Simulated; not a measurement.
Reactions of `C#CBF`.

Computed with an electronic-structure code on PBE0-D4/def2-TZVP structures; ΔE is electronic, products minus reactants. CCSD(T)/CBS is the MP2 limit (def2-TZVPP, def2-QZVPP) plus CCSD(T) − MP2 in def2-TZVPP, frozen cores. This one scheme is used for every species. DFT in def2-TZVPP. def2 core potentials past Kr. For Ge, In, Se, Sn outer-core shells are correlated without core-valence functions, which leaves a few kJ/mol of doubt a bond. Scalar relativity is left out up to krypton. One conformer a species, not always the lowest. Close contacts that the SMILES don't draw, and that count in the energies: Cl···B 2.39 Å in `CBC(F)Cl`.

```
                                                reaction  B2PLYP (kJ/mol)  CCSD/CBS(def2) (kJ/mol)  r2SCAN-D4 (kJ/mol)  CCSD(T)/CBS(def2) (kJ/mol)
`C#CBF` + `[NH2][GeH2][OH]` → `[NH2][GeH2][O]BF` + `C#C`             -117                     -118                -114                        -117
          `C#CBF` + `[OH][InH2]` → `FB[O][InH2]` + `C#C`             -122                     -128                -123                        -127
                        `C#CBF` + CH₃OH → `C#CBCO` + H–F              139                      130                 129                         127
                       `C#CBF` + CH₃NH₂ → `C#CNC` + `BF`               93                       98                  92                          98
              `C#CBF` + `C#C[SeH]` → `C#C[Se]BF` + `C#C`              -18                      -23                 -21                         -25
       `C#CBF` + `CC[O][SnH3]` → `CCOBF` + `C#[C][SnH3]`             -107                     -108                -103                        -106
            `C#CBF` + `B[SiH2]C` → `B[SiH](C)BF` + `C#C`               79                       73                  72                          71
                       `C#CBF` + CH₃NH₂ → `CNBF` + `C#C`              -93                      -95                 -93                         -95
             `C#CBF` + `CBC(F)Cl` → `C#CBBC` + `FC(F)Cl`              208                      208                 198                         211
     `C#CBF` + `CC#C[SiH2]Cl` → `FB[SiH2]Cl` + `C#CC#CC`              111                      120                 101                         118
```

Largest T1 diagnostic: 0.017, for `[OH][InH2]`.

Wall times of runs on species here (2 to 12 atoms): PBE0-D4/def2-TZVPP single point (26 runs), 0.15 to 7.5 s each on 2 to 4 threads; CCSD(T)/def2-QZVPP single point (7 runs), 0.75 to 87 s each on 2 threads, plus one NVIDIA H100 GPU for 3 of the runs; PBE0-D4/def2-TZVP relaxation (26 runs), 0.76 s to 2 min each on 2 to 4 threads; PBE0-D4/def2-TZVP vibrational analysis (23 runs), 1.2 s to 7.4 min each on 2 to 4 threads. They ran on various AMD EPYC, Arm Neoverse and Intel Xeon processors (where recorded). Some hosts and some GPUs were shared with other jobs. The program was a development build.
